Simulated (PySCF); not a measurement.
Job file and geometry (Å, from GFN2-xTB) of an NMR shielding run on SMILES CB1SCC([S@](C)=O)CS1, C5H11BOS3, GIAO PBE0/pcSseg-1 NMR shielding, non-relativistic, gas phase (PySCF); density fitting, a coarse starting grid and PySCF grid level 2 are the driver's defaults:

```
$ OMP_NUM_THREADS=1 python probes_run.py task.json out

{"job": {"kind": "nmr", "xc": "PBE0", "basis": "pcSseg-1"}, "charge": 0, "multiplicity": 1}
C      3.372244     0.777727     1.780584
B      2.148167     0.394240     0.851504
S      1.225910     1.755689     0.134631
C     -0.073387     0.978392    -0.919991
C     -0.603290    -0.308798    -0.344224
S     -2.163449    -0.770039    -1.322552
C     -3.323813     0.147967    -0.218924
O     -2.392871    -2.185063    -1.046979
C      0.358909    -1.458120    -0.492726
S      1.804596    -1.347700     0.640405
H      3.165849     1.653098     2.393855
H      4.245634     1.026021     1.176812
H      3.664599    -0.037052     2.439378
H      0.357661     0.817831    -1.908870
H     -0.850895     1.738046    -0.996049
H     -0.893608    -0.187897     0.702490
H     -3.328431    -0.321440     0.758631
H     -3.016557     1.185172    -0.158781
H     -4.313231     0.079991    -0.659428
H     -0.134816    -2.397787    -0.241615
H      0.741858    -1.523336    -1.512298
```

Q: What does the program print?

A: 
```
coarse grid: 19296 points
cycle   1  E = -1490.7211455304  dE =  1.518e+00  |g| = 9.196e-01  |ddm| = 4.391e+00
cycle   2  E = -1489.9208181372  dE =  8.003e-01  |g| = 2.153e+00  |ddm| = 4.115e+00
cycle   3  E = -1490.8777009027  dE = -9.569e-01  |g| = 2.580e-01  |ddm| = 3.511e+00
cycle   4  E = -1490.8916639040  dE = -1.396e-02  |g| = 1.123e-01  |ddm| = 3.941e-01
cycle   5  E = -1490.8946256630  dE = -2.962e-03  |g| = 2.336e-02  |ddm| = 1.339e-01
cycle   6  E = -1490.8947553414  dE = -1.297e-04  |g| = 6.648e-03  |ddm| = 3.354e-02
cycle   7  E = -1490.8947657644  dE = -1.042e-05  |g| = 1.957e-03  |ddm| = 8.739e-03
cycle   8  E = -1490.8947667868  dE = -1.022e-06  |g| = 4.269e-04  |ddm| = 2.739e-03
final grid: 172792 points
cycle   9  E = -1490.9705741887  dE = -4.605e-05  |g| = 1.375e-02  |ddm| = 4.144e-02
cycle  10  E = -1490.9705096274  dE =  6.456e-05  |g| = 2.172e-02  |ddm| = 3.488e-02
cycle  11  E = -1490.9706160898  dE = -1.065e-04  |g| = 3.881e-03  |ddm| = 2.555e-02
cycle  12  E = -1490.9706190880  dE = -2.998e-06  |g| = 3.749e-04  |ddm| = 4.165e-03
cycle  13  E = -1490.9706191175  dE = -2.949e-08  |g| = 1.671e-04  |ddm| = 6.455e-04
cycle  14  E = -1490.9706191241  dE = -6.538e-09  |g| = 4.769e-05  |ddm| = 2.112e-04
cycle  15  E = -1490.9706191246  dE = -5.621e-10  |g| = 9.865e-06  |ddm| = 5.373e-05
converged SCF energy = -1490.9706191246

GIAO shielding tensors (ppm)
atom      isotropic    diamagn.    paramagn.     s11        s22        s33       span
  0 C      178.604     249.239     -70.634    162.638    180.565    192.610     29.972
  1 B       39.463     192.685    -153.222     -5.822      6.512    117.699    123.521
  2 S      451.857    1058.670    -606.813    304.416    505.434    545.722    241.306
  3 C      154.569     252.623     -98.054    142.570    158.330    162.806     20.236
  4 C      117.031     253.693    -136.662     93.282    104.421    153.391     60.109
  5 S      164.928    1053.870    -888.942     -7.500     80.043    422.243    429.743
  6 C      141.310     254.716    -113.407    112.680    125.226    186.024     73.344
  7 O      276.943     396.925    -119.982     45.302    311.663    473.864    428.562
  8 C      154.621     251.641     -97.020    141.816    160.054    161.992     20.176
  9 S      446.426    1058.176    -611.750    291.740    498.443    549.095    257.355
 10 H       30.826      28.682       2.144     26.017     29.715     36.745     10.728
 11 H       30.885      26.803       4.082     26.802     27.904     37.948     11.147
 12 H       30.823      28.370       2.453     25.922     30.094     36.452     10.530
 13 H       29.132      32.455      -3.323     24.199     28.500     34.698     10.499
 14 H       29.635      33.070      -3.435     23.333     30.190     35.382     12.049
 15 H       29.137      35.767      -6.630     26.306     28.506     32.598      6.292
 16 H       29.368      31.510      -2.142     25.757     28.746     33.600      7.843
 17 H       29.601      32.314      -2.713     25.042     29.425     34.336      9.294
 18 H       28.830      27.752       1.078     25.393     26.331     34.766      9.373
 19 H       28.259      32.504      -4.246     21.241     28.712     34.823     13.582
 20 H       29.286      32.429      -3.143     24.091     28.709     35.059     10.968
```

Size and cost of the density-fitted run: 246 basis functions, 110 s wall time on 1 thread of an Arm Neoverse N1, shared host; peak memory 1.1 GiB.
